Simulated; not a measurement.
Effect of the nuclear size on neutral bohrium, [Rn] 5f14 6d5 7s2. Method: Dirac Kohn-Sham, relativistic LDA (MacDonald-Vosko exchange, VWN5 correlation), spin-unpolarised, spherical densities, finite nucleus; open shells fill j = l - 1/2 first; Fermi nuclear charge, rms radius 5.97 fm; computed with a radial shooting solver on a logarithmic mesh with Libxc functionals. The rms radius is varied about that value; shifts are against it.

| rms radius (fm) | total energy shift (eV) | density at nucleus (e/bohr^3) | 1s1/2 shift (meV) | 2s1/2 shift (meV) | 6s1/2 shift (meV) | 6p1/2 shift (meV) | 7s1/2 shift (meV) | 6d5/2 shift (meV) | 7p1/2 (empty) shift (meV) |
|---|---|---|---|---|---|---|---|---|---|
| 5.1848 | -392 | 2.466e+07 | -142000 | -28400 | -120 | -8.96 | -10.2 | 5.08 | 1.28 |
| 5.3819 | -295 | 2.392e+07 | -107000 | -21400 | -90.6 | -6.75 | -7.65 | 3.82 | 0.959 |
| 5.9733 | 0 | 2.196e+07 | 0.000 | 0.000 | 0.000 | 0.000 | 0.000 | 0.000 | 0.000 |
| 6.3317 | 181 | 2.093e+07 | 65800 | 13200 | 55.7 | 4.18 | 4.69 | -2.35 | -0.589 |
| 7.2695 | 665 | 1.868e+07 | 241000 | 48200 | 204 | 15.4 | 17.2 | -8.62 | -2.15 |

Slopes of the eigenvalues against <r^2> in GHz/fm^2, as finite differences over the two radii next to the reference (eigenvalue slopes, not the field-shift constants of lines): 1s1/2 3760000, 2s1/2 751000, 6s1/2 3180, 6p1/2 238, 7s1/2 268, 6d5/2 -134, 7p1/2 (empty) -33.6.

Timing: 5 timed runs behind this needed 0.22 to 0.23 s of wall time each (median 0.23 s), on one thread (processor not recorded).
